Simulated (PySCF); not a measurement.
## Finite-field polarisability of Cs+ (caesium, charge +1)

[Xe], closed-shell 1S. Computed with PySCF 2.14 in def2-QZVPPD with the def2 core potential (46 electrons), with a scalar-relativistic core potential. Frozen: nothing. Energy changes in a uniform field (μhartree):

```tsv
axis	F (au)	HF	MP2	CCSD	CCSD(T)
x	0.0036	-101.207	-102.005	-102.110	-102.233
x	0.0072	-404.898	-408.094	-408.515	-409.006
```

Task: Derive α along x at CCSD(T) from the two fields.

Result: With ΔE = −αF²/2 − γF⁴/24, α = −(16 ΔE(F) − ΔE(2F))/(6F²) = 15.78 bohr³.

Task: And the mean polarisability at each level?

Result: HF 15.62, MP2 15.74, CCSD 15.76, CCSD(T) 15.78 bohr³.
